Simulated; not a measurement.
Reactions of C3H9FGeO (`CC[O][GeH]([CH3])[F]`).

Gas-phase electronic energies from the program, PBE0-D4/def2-TZVP geometries. CCSD(T)/CBS is the MP2 limit (def2-TZVPP, def2-QZVPP) plus CCSD(T) − MP2 in def2-TZVPP, frozen cores. This one scheme is used for every species, atoms too. Functionals use def2-TZVPP. B3LYP here is the variant with VWN-RPA as its local correlation; programs differ in this. Open shells (•) are unrestricted, without spin–orbit coupling. Spin–orbit coupling would lower the free atoms: a little for C, F, O; clearly for Ge. def2 core potentials past Kr. Bonds to Ge, Se, Sn are less sure, by a few kJ/mol each and by 10 to 20 or more in all where they break to atoms, as the def2 sets lack core-valence functions. Scalar relativity is left out up to krypton. Each species was taken in one conformer, which may not be the lowest.

| reaction | B3LYP-D4 (eV) | PBE-D4 (eV) |
| --- | --- | --- |
| `CC[O][GeH]([CH3])[F]` + `[CH3][Sn]([OH])([Cl])[Cl]` → `CC[O][Sn]([CH3])([Cl])[Cl]` + `[CH3][GeH]([OH])[F]` | -0.01 | -0.01 |
| `CC[O][GeH]([CH3])[F]` → 3 C• + F• + Ge• + 9 H• + O• | 58.30 | 59.31 |
| `CC[O][GeH]([CH3])[F]` → `CC(C)[O][GeH2][F]` | 0.32 | 0.32 |
| `CC[O][GeH]([CH3])[F]` + H₂O → `[CH3][GeH]([OH])[F]` + ethanol | 0.03 | 0.01 |
| `CC[O][GeH]([CH3])[F]` + H₂Se → `[CH3][GeH]([F])[SeH]` + ethanol | -0.16 | -0.25 |
| `CC[O][GeH]([CH3])[F]` → `CCOC` + `[F][GeH]` | 2.28 | 2.33 |
| `CC[O][GeH]([CH3])[F]` → `[CH3][GeH]([OH])[F]` + ethylene | 0.67 | 0.78 |
| `CC[O][GeH]([CH3])[F]` + NH₃ → `[CH3][GeH]([NH2])[F]` + ethanol | 0.30 | 0.26 |
| `CC[O][GeH]([CH3])[F]` + H₂ → `[CH3][GeH2][F]` + ethanol | 0.35 | 0.30 |
| `CC[O][GeH]([CH3])[F]` + `BN` → `B[NH][GeH]([CH3])[F]` + ethanol | 0.37 | 0.35 |

Question: Give the CCSD(T)/CBS values in the same order. (Best estimate.)

Answer: The calculation gave: -0.02, 58.63, 0.33, 0.07, -0.15, 2.58, 0.67, 0.29, 0.37, 0.33 eV.

Largest T1 diagnostic: 0.014, for `[F][GeH]`.

Wall times of runs on species here (2 to 15 atoms): PBE-D4/def2-TZVPP single point (18 runs), 0.1 to 10 s each on 2 to 4 threads, plus one NVIDIA H100 GPU for 2 of the runs; PBE0-D4/def2-TZVP vibrational analysis (17 runs), 0.15 s to 5.2 min each on 2 to 4 threads, plus one NVIDIA H100 GPU for 2 of the runs. They ran on various AMD EPYC and Arm Neoverse processors (where recorded). Some hosts and some GPUs were shared, and the program was a development build.
